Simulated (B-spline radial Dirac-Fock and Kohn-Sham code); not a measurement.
Binding energies of Ac¹²⁺

System: actinium as Ac¹²⁺ in the configuration [Xe] 4f14 5d9; nuclear rms radius 5.6697 fm (A = 227).

Model: multi-electron Dirac-Fock with separately optimised hole states, Breit and Lamb-shift corrections added in first order. Program: a radial atomic solver. The model has no electron correlation. Energies are counted from the vacuum level. Subshells whose hole state is unreliable or did not converge are left out.

All terms are in eV, carry their sign (relaxation lowers the binding energy) and add up to the binding energy; ⟨r⟩ is the mean radius of the orbital in the initial state.

```
subshell  −ε (Koopmans)  relaxation    Gaunt  retardation  self-energy  vacuum polarisation  binding energy  ⟨r⟩ (bohr)
      1s       107699.6      -95.63  -472.88        45.36      -298.78                71.18        106948.9       0.014
      2s        20191.0      -55.07   -56.41         4.31       -47.75                10.90         20047.0       0.059
   2p1/2        19426.3      -60.62   -95.60         9.40        -3.43                 1.11         19277.2       0.048
   2p3/2        16172.2      -55.19   -61.64        14.39        -4.30                -0.33         16065.1       0.058
      3s         5249.5      -28.70   -10.96         0.81       -11.22                 2.53          5202.0       0.154
   3p1/2         4903.7      -30.19   -18.73         1.53        -1.09                 0.29          4855.5       0.146
   3p3/2         4152.4      -27.22   -11.63         2.87        -1.13                -0.10          4115.2       0.163
   3d3/2         3602.4      -30.74    -8.36         0.81         0.72                -0.11          3564.7       0.141
      4s         1481.3      -10.38    -2.47         0.19        -2.95                 0.67          1466.4       0.337
   4p1/2         1326.2      -10.49    -4.30         0.34        -0.24                 0.07          1311.6       0.336
   4p3/2         1131.0       -8.97    -2.41         0.68        -0.25                -0.03          1120.0       0.371
   4d3/2          881.2       -9.12    -1.34         0.11         0.20                -0.03           871.0       0.370
   4f5/2          516.0       -9.30     0.10        -0.08         0.17                -0.02           506.8       0.374
   4f7/2          506.9       -9.06     0.36        -0.07         0.13                -0.02           498.2       0.379
      5s          464.6       -1.93    -0.55         0.04        -0.71                 0.16           461.6       0.715
   5p1/2          403.2       -1.79    -0.91         0.07        -0.05                 0.02           400.5       0.744
   5p3/2          358.1       -1.40    -0.48         0.15        -0.05                -0.01           356.3       0.813
      5d          260.3       -1.06    -0.12         0.02         0.04                -0.01           259.2       0.924
```

For the deepest level, K (1s), the Breit terms make up -0.400 % of the binding energy, QED -0.213 % and orbital relaxation -0.089 %.

Spin-orbit splittings: 2p 3212.1 eV, 3p 740.3 eV, 4p 191.6 eV, 4f 8.62 eV, 5p 44.19 eV.

Going to the tabulated ground configuration of the next ion removes an electron from O4,5 (5d), computed at 259.2 eV. NIST lists 255 ± 3 eV as the ionisation energy of this species (theoretical), -4.22 eV from the computed value. Where a p, d or f shell is open in either ion the computed value averages over both j values and all terms, while the table refers to the lowest levels; that difference holds spin-orbit splitting (largest in heavy or highly charged ions), term energies where several electrons share open shells, and correlation, and it can reach 10 % or more.
